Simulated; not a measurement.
Gas-phase electronic energies from the program, PBE0-D4/def2-TZVP geometries. CCSD(T)/CBS is the MP2 limit (def2-TZVPP, def2-QZVPP) plus CCSD(T) − MP2 in def2-TZVPP, frozen cores. Functionals use def2-TZVPP. For Ga outer-core shells are correlated without core-valence functions, which leaves a few kJ/mol of doubt a bond. Scalar relativity is left out up to krypton. Each species was taken in one conformer, which may not be the lowest.

Consider the redistribution: `[NH2][Ga]([F])[Cl]` + `[OH][Zn-]1[O]C(C(F)(F)F)=CC(C(F)(F)F)=[O+]1` → `FC(F)(F)C1=CC(C(F)(F)F)=[O+][Ga-]([F])([Cl])[O]1` + `[NH2][Zn][OH]`.

`[NH2][Ga]([F])[Cl]`:

Z-matrix (Å, degrees):
```
N
Ga 1 1.791
H 1 1.005 2 121.8
H 1 1.005 2 122.2 3 -159.9
F 2 1.743 1 119.0 3 -11.1
Cl 2 2.117 1 124.0 3 171.5
```

`[OH][Zn-]1[O]C(C(F)(F)F)=CC(C(F)(F)F)=[O+]1`:

Z-matrix (Å, degrees):
```
C
F 1 1.330
C 1 1.538 2 109.8
F 1 1.330 2 108.4 3 120.0
F 1 1.332 2 108.1 3 -123.0
C 3 1.387 1 118.9 2 -120.7
O 3 1.258 1 113.0 2 59.3
C 6 1.395 3 122.2 1 -179.9
H 6 1.079 3 119.1 1 0.1
Zn 7 1.936 3 124.6 1 180.0
C 8 1.543 6 116.2 3 179.8
O 8 1.251 6 128.1 3 -0.1
O 10 1.786 7 133.4 3 179.9
F 11 1.336 8 110.0 6 -60.8
F 11 1.320 8 111.7 6 178.6
F 11 1.336 8 110.1 6 57.9
H 13 0.959 10 113.8 7 -180.0
```

`FC(F)(F)C1=CC(C(F)(F)F)=[O+][Ga-]([F])([Cl])[O]1`:

Cartesian coordinates in Å:
```
F 0.125 0.229 -3.188
C 0.404 1.225 -2.351
F 1.656 1.613 -2.565
F -0.410 2.238 -2.620
C 0.239 0.803 -0.882
C -0.140 -0.499 -0.584
C -0.293 -0.932 0.726
C -0.705 -2.388 0.996
F -1.838 -2.411 1.687
F -0.886 -3.070 -0.131
F 0.241 -2.993 1.705
O -0.129 -0.265 1.782
Ga 0.365 1.583 1.829
F -1.050 2.470 2.318
Cl 2.253 1.850 2.742
O 0.486 1.738 -0.074
H -0.317 -1.191 -1.391
```

`[NH2][Zn][OH]`:

```xyz
6

N     1.132   -0.491   -0.744
Zn   -0.406   -0.056    0.106
O    -2.006    0.168    0.832
H     1.917   -0.723   -0.151
H     1.456    0.166   -1.441
H    -2.093    0.936    1.398
```

```
                                           species  revPBE energy (Eh)
                              `[NH2][Ga]([F])[Cl]`         -2540.78165
     `[OH][Zn-]1[O]C(C(F)(F)F)=CC(C(F)(F)F)=[O+]1`         -2795.91349
`FC(F)(F)C1=CC(C(F)(F)F)=[O+][Ga-]([F])([Cl])[O]1`         -3425.59212
                                   `[NH2][Zn][OH]`         -1911.10416
```

**Question.** Work out ΔE.

**Answer.** ΔE = (-3425.59212) + (-1911.10416) − (-2540.78165) − (-2795.91349) = -0.00114 Eh = -0.03 eV. CCSD(T)/CBS gives +0.05 eV.

Largest T1 diagnostic among the species: 0.017.

From r2SCAN to r2SCAN0 (25 % exact exchange), in def2-TZVPP and without D4, ΔE moves by +0.05 eV. In def2-TZVPP, CCSD(T) changes the Hartree–Fock value by −0.24 eV (the triples alone add −0.03 eV) and MP2 by −0.30 eV.

Wall-clock times of runs on species here (6 to 17 atoms): PBE0-D4/def2-TZVPP single point (4 runs), 2.3 to 3.5 s each on 2 to 11 threads, plus one NVIDIA H100 GPU for 2 of the runs; MP2/def2-QZVPP single point (2 runs), 8 to 19 s each on 2 to 11 threads, plus one NVIDIA H100 GPU for one of the runs; PBE0-D4/def2-TZVP relaxation (4 runs), 23 to 57 s each on 2 to 11 threads, plus one NVIDIA H100 GPU for 2 of the runs; PBE0-D4/def2-TZVP vibrational analysis (2 runs), 65 s to 1.9 min each on 2 to 4 threads; CCSD(T)/def2-TZVPP single point (2 runs), 92 s to 1.8 min each on 2 to 11 threads, plus one NVIDIA H100 GPU for one of the runs. The processor was AMD EPYC 7R13 (where recorded). Some hosts were shared, and the program was a development build.
